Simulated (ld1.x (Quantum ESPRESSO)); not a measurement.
LDA (PZ) PAW dataset for nitrogen (N), scalar-relativistic all-electron reference.

```
Element                 : nitrogen (N)
Generator               : ld1.x (Quantum ESPRESSO) 7.5
Type                    : PAW
Functional              : LDA (PZ)
Relativity              : scalar-relativistic
Frozen core             : [He]
Valence charge          : 5
Reference configuration : 2s1.5 2p3.5
Partial waves           : 2s (bound): rcut 0.75, rcutus 0.95 bohr; 2s channel at -1 Ry: rcut 0.75, rcutus 0.95 bohr; 2p (bound): rcut 2.05, rcutus 2.40 bohr; 2p channel at 1.3 Ry: rcut 2.05, rcutus 2.40 bohr
Local potential         : all-electron potential smoothed inside 1.30 bohr (lloc = -1)
Core correction         : Bessel-smoothed model core inside 0.85 bohr
Augmentation charge     : GAUSS, radius 0.65 bohr
```

Results:

```
Cutoffs needed                            : 25 Ry and 40 Ry (the cutoffs (Ry, on a coarse ladder) from which the occupation-weighted sum of valence levels, in a spherical-Bessel basis at the reference potential, stays within 10 and 1 mRy of its value at 400 Ry)
Ghost test                                : no extra level below or beside the all-electron valence levels (s, p, d, f tested) (spherical-Bessel basis up to 400 Ry, 20 bohr box)
Configuration tests                       : test run stopped at test 5 of 9 (negative rho)
Lowest eigenvalue of the overlap operator : 0.52 (s channel)
```

Generation and tests took about 0.73 s on one core of a shared server CPU.
